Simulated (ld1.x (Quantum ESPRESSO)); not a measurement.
# Pseudopotential generation for Zn: ultrasoft, PBEsol, scalar-relativistic.

ld1.x (Quantum ESPRESSO) 7.5 input, shortened:

```
&input
   title='Zn', zed=30., rel=1, dft='PBESOL', iswitch=3,
   config='[Ar] 3d9 4s0 4p0'
 /
 &inputp
   pseudotype=3, tm=.true., lloc=-1, rcloc=0.85,
   nlcc=.true., new_core_ps=.true., rcore=0.55
 /
6
3S  1  0   2.00   0.00  0.90  0.95  0.0
4S  2  0   0.00   0.00  0.90  0.95  0.0
3P  2  1   6.00   0.00  0.95  1.15  0.0
4P  3  1   0.00   0.00  0.95  1.15  0.0
3D  3  2   9.00   0.00  0.85  1.10  0.0
3D  3  2   0.00  -2.85  0.85  1.10  0.0
 &test
   configts(1)='3s2 3p6 3d9 4s0 4p0'
 /
```

Question: Is the overlap operator S = 1 + Σ q|β⟩⟨β| positive definite (Bessel basis up to 400 Ry)?

Answer: No: its lowest eigenvalue is -0.788, in the p channel, so the generalised eigenproblem breaks down once the basis is large enough.

Question: Tests: 3s2 3p6 3d10 4s2 4p0; 3s2 3p6 3d10 4s1 4p0; 3s2 3p6 3d10 4s0 4p0; 3s2 3p6 3d9 4s2 4p0; 3s2 3p6 3d8 4s0 4p0; 3s2 3p6 3d10 4s1.5 4p0; 3s2 3p5 3d10 4s2 4p0. Which has the largest error in its energy relative to the reference configuration, and how large is it?

Answer: 3s2 3p5 3d10 4s2 4p0, with -5957 meV (all-electron minus pseudo) on +23.13 eV.

A Bessel basis up to 400 Ry misses an occupied level by 1.66 Ry, so cutoffs and ghosts were not judged. Its overlap operator is not positive definite in a basis up to 400 Ry (lowest eigenvalue p -0.79), so the file is unfit for use: the generalised eigenproblem breaks down once the basis is large enough, and its test numbers describe a broken file.

The run behind this needed 3.4 s of wall time on one thread (processor not recorded).
